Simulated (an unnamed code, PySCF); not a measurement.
Reaction R1 + 2 R2 + 3 R3 → 5 P1 + P2, each structure at its B3LYP-D3(BJ)/def2-SVP stationary point, reached from a drawn start (curvature not checked).
P1, H2 (SMILES [H][H]) (charge 0, multiplicity 1):
```xyz
2

H      0.0000     0.0000     0.3804
H      0.0000     0.0000    -0.3804
```
R1: HCl (SMILES Cl), charge 0, multiplicity 1.
R2: NH3 (SMILES N), charge 0, multiplicity 1.
R3: SiH4 (SMILES [SiH4]), charge 0, multiplicity 1.
P2: ClH9N2Si3 (SMILES [SiH3]N[SiH](Cl)N[SiH3]), charge 0, multiplicity 1.

P less R. No zero-point or thermal terms. One arrangement of each flexible species, with no search for the lowest.

Correlated levels freeze the cores. CBS(a, b) extrapolates the correlation energy as X⁻³ and adds the Hartree–Fock energy of set b.

Run with the unnamed code (Gaussian orbitals); PySCF for the D3/D4 terms. Each number belongs to the level named beside it.

PBE/def2-TZVPP gives -1.891 eV for the reaction energy.

Problem. Predict the shift from PBE, with its sign, for: PBE-D3(BJ)/def2-TZVPP, r2SCAN/def2-TZVPP, PBE0/def2-TZVPP, wB97M-V/def2-TZVPP, MP2/CBS(cc-pV(T+d)Z, cc-pV(Q+d)Z), MP2/CBS(cc-pV(T+d)Z, cc-pV(Q+d)Z) + ΔCCSD(T)/cc-pV(T+d)Z.

Solution. PBE-D3(BJ)/def2-TZVPP -0.251; r2SCAN/def2-TZVPP -0.455; PBE0/def2-TZVPP 0.005; wB97M-V/def2-TZVPP -0.447; MP2/CBS(cc-pV(T+d)Z, cc-pV(Q+d)Z) -0.917; MP2/CBS(cc-pV(T+d)Z, cc-pV(Q+d)Z) + ΔCCSD(T)/cc-pV(T+d)Z -0.505 eV. 1 of 6 lie above PBE; the widest gap is to MP2/CBS(cc-pV(T+d)Z, cc-pV(Q+d)Z).

The unnamed code is a first-principles code.
